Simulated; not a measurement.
`F/C=C/Br` + H₂ → `C=CBr` + H–F at 500 K and 1 bar (hydrogenolysis of a C–F bond).

Program: an electronic-structure code. Geometries: PBE0-D4/def2-TZVP. ΔE: electronic, gas phase. CBS: MP2 limit from def2 TZ/QZ plus the TZ coupled-cluster correction, frozen cores. This one scheme is used for every species. For Br outer-core shells are correlated without core-valence functions, which leaves a few kJ/mol of doubt a bond. Scalar relativity is left out up to krypton.

```tsv
species	CCSD(T)/CBS energy (Eh)	H − E (kJ/mol)	S (J/(mol·K))
`F/C=C/Br`	-2750.37557	120.7	334.0
H₂	-1.17544	41.0	145.5
`C=CBr`	-2651.19815	136.0	308.1
H–F	-100.39570	39.4	188.7
```

H − E and S are ideal-gas, rigid-rotor, harmonic terms from PBE0-D4/def2-TZVP. For small species the MP2-based limit differs from directly extrapolated CCSD(T) by up to some mEh (0.8 for H₂); such offsets cancel only in part. 1 Eh = 2625.50 kJ/mol, R = 8.31446 J/(mol·K).

Question: By hand: ΔE, ΔH, ΔS and ΔG.

Answer: ΔE = (-2651.19815) + (-100.39570) − (-2750.37557) − (-1.17544) = -0.04284 Eh = -112.5 kJ/mol. Δ(H − E) = 136.0 + 39.4 − 120.7 − 41.0 = 13.7, so ΔH = -98.8 kJ/mol. ΔS = 308.1 + 188.7 − 334.0 − 145.5 = 17.3 J/(mol·K). ΔG = -98.8 − 500 × (17.3)/1000 = -107.5 kJ/mol.

Question: By hand: the equilibrium constant, and the temperature at which ΔG would vanish if ΔH and ΔS stayed fixed.

Answer: log₁₀ K = −ΔG/(RT ln 10) = 11.2. ΔH and −TΔS have one sign here, so there is no such temperature.

ΔH outweighs TΔS. A doubt of 5 kJ/mol in ΔE shifts log₁₀ K by 0.5 here. These are equilibria of isolated gas molecules and say nothing of rates. Largest T1 diagnostic: 0.010 (customary marks: 0.02 for closed shells, 0.045 for open ones).

Wall times of runs on species here (2 to 6 atoms): PBE0-D4/def2-TZVP relaxation (4 runs), 0.15 to 26 s each; PBE0-D4/def2-TZVP vibrational analysis (4 runs), 0.15 to 92 s each. They ran on 2 to 4 threads of Arm Neoverse V1 or Arm Neoverse V2 (where recorded). Some hosts were shared with other jobs. The program was a development build.
